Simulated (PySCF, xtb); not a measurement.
In(H)2(F)(AsH3) (AsFH₅In), SMILES [AsH3].[F][InH2] (of its parts, which are bonded in the computed structure), neutral, multiplicity 1.

GFN2-xTB (xtb) at its own geometry gives an orbital gap of 5.22 eV and a dipole moment of 3.32 D.

Geometry optimised at B3LYP-D3(BJ)/def2-SVP. The structure was generated by enumeration; whether it is a known compound was not checked. The def2 effective core potentials stand for the cores of In; spin–orbit coupling is left out.

What does r2SCAN/def2-TZVPD in PySCF give? (Estimate from the structure and the level; the computed values follow.)

gap 5.91 eV (levels -7.25 and -1.34 eV), dipole 3.05 D.
